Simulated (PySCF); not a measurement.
## Bk⁸⁵⁺ (berkelium, charge +85): Hartree-Fock from Schrödinger to Dirac-Coulomb-Breit

Occupied: 1s1/2, 2s1/2, 2p1/2, 2p3/2, 3s1/2. Hartree-Fock calculated with PySCF 2.14 in an uncontracted even-tempered set (16 s from 16 bohr⁻², ratio 2.7; 14 p from 20 bohr⁻², ratio 2.7), Gaussian nucleus throughout. NR is non-relativistic, sf-X2C the spin-free one-electron X2C Hamiltonian, X2C adds the bare one-electron spin-orbit term, X2C-SNSO screens it by Boettger's factors, DC is four-component Dirac-Coulomb, and the Gaunt and Breit terms are added at first order (total energies over the DC spinors, levels after relaxing the spinors in that mean field). QED terms are absent. Levels marked empty are virtual spinors of this ion; the basis has s and p functions only, so 3d, which can lie below the n = 4 levels, is absent.

```json
{"Hamiltonian": "NR", "E (hartree)": "-18856.4469"}
{"Hamiltonian": "sf-X2C", "E (hartree)": "-21497.5565"}
{"Hamiltonian": "X2C", "E (hartree)": "-21597.4141"}
{"Hamiltonian": "X2C-SNSO", "E (hartree)": "-21592.6641"}
{"Hamiltonian": "DC", "E (hartree)": "-21609.8876"}
{"Hamiltonian": "DC+Gaunt", "E (hartree)": "-21572.7517"}
{"Hamiltonian": "DC+Breit", "E (hartree)": "-21575.8681"}
```

```tsv
level (eV)	NR	sf-X2C	X2C	X2C-SNSO	DC	DC+Gaunt	DC+Breit
1s1/2	-121292.8	-141315.6	-141229.4	-141233.5	-141475.4	-140873.8	-140912.1
2s1/2	-27915.9	-33857.0	-33835.3	-33836.3	-33878.3	-33804.8	-33811.1
2p1/2	-27386.6	-29218.7	-33164.5	-33052.4	-33094.2	-32969.1	-32979.5
2p3/2	-27386.6	-29218.7	-27903.8	-27928.5	-27952.9	-27879.7	-27890.5
3s1/2	-11837.9	-13727.5	-13723.5	-13723.7	-13734.0	-13714.0	-13716.5
3p1/2 (empty)	-11525.6	-12273.4	-13339.6	-13310.0	-13321.2	-13289.1	-13292.9
3p3/2 (empty)	-11525.6	-12273.4	-11906.7	-11913.7	-11919.1	-11899.9	-11903.8
4s1/2 (empty)	-6437.2	-7193.2	-7191.7	-7191.8	-7195.6	-7188.2	-7189.3
```

Question: How large are the two-electron picture-change error of X2C and the Breit correction in the total energy?

Answer: X2C-1e lies 12.4735 hartree above Dirac-Coulomb; Gaunt adds 37.1360 and the full Breit term 34.0196 hartree.

| interval (eV) | X2C | X2C-SNSO | DC | DC+Gaunt | DC+Breit |
| --- | --- | --- | --- | --- | --- |
| 2p3/2 − 2p1/2 | 5261 | 5124 | 5141 | 5089 | 5089 |
| 3p3/2 − 3p1/2 | 1433 | 1396 | 1402 | 1389 | 1389 |

Weight of the small component: 1s1/2 0.144, 2s1/2 0.0352, 2p1/2 0.0351, 2p3/2 0.0293, 3s1/2 0.0139, 3p1/2 0.0137, 3p3/2 0.0121, 4s1/2 0.00677.

Koopmans' value for the highest occupied level at DC+Breit: 13716.5 eV, against an ionisation energy of 13720 ± 220 eV (theoretical estimate listed by NIST; NIST Atomic Spectra Database, ionization energies); the former lacks relaxation, correlation, QED and recoil.

The whole ladder took 59 s of wall time on 1 thread of Intel(R) Xeon(R) 6975P-C (shared host), launched as `OMP_NUM_THREADS=1 python relrun2.py TASK.json OUT` (a driver that calls PySCF for each Hamiltonian).
